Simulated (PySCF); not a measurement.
CN, charge +1, singlet, geometry from GFN2-xTB (a state made from the parent by changing its charge), with bond 1-2 at 1.3 times its length. Base run: CAMB3LYP/def2-SV(P) in PySCF.

PySCF was given this input:
```python
from pyscf import gto, scf, dft

mol = gto.M(
    atom='''
C     0.00000000    0.00000000   -0.92396584
N     0.00000000    0.00000000    0.50860505
''',
    basis='def2-sv(p)',
    charge=1,
    verbose=4,
)

mf = dft.RKS(mol)
mf.xc = 'camb3lyp'
mf.kernel()
mf.analyze()
```

The base run was repeated with changes; each row names its change, and settings that it needs were set with it.

| change | ΔE vs base (µEh) | SCF cycles | outcome |
|---|---|---|---|
| base | 0.0 | 10 | converged |
| conv_tol = 1e-7 | 0.0 | 9 | converged |
| init_guess = atom | 0.0 | 10 | converged |
| DIIS = ADIIS | 0.0 | 21 | converged |
| init_guess = sap | 0.0 | 12 | converged |
| init_guess = huckel | 0.0 | 12 | converged |
| diis_space = 2 | 0.0 | 17 | converged |
| diis = off; damp = 0.6 (with mf.diis_start_cycle = 200; with mf.max_cycle = 150) | - | 150 | not converged |
| level_shift = 0.3 (with mf.max_cycle = 100) | 0.0 | 16 | converged |
| level_shift = 1.0 (with mf.max_cycle = 100) | 0.0 | 35 | converged |
| init_guess = mod_huckel | 0.0 | 12 | converged |
| init_guess = vsap | 0.0 | 12 | converged |
| damp = 0.5; diis_start_cycle = 5 | 0.0 | 16 | converged |
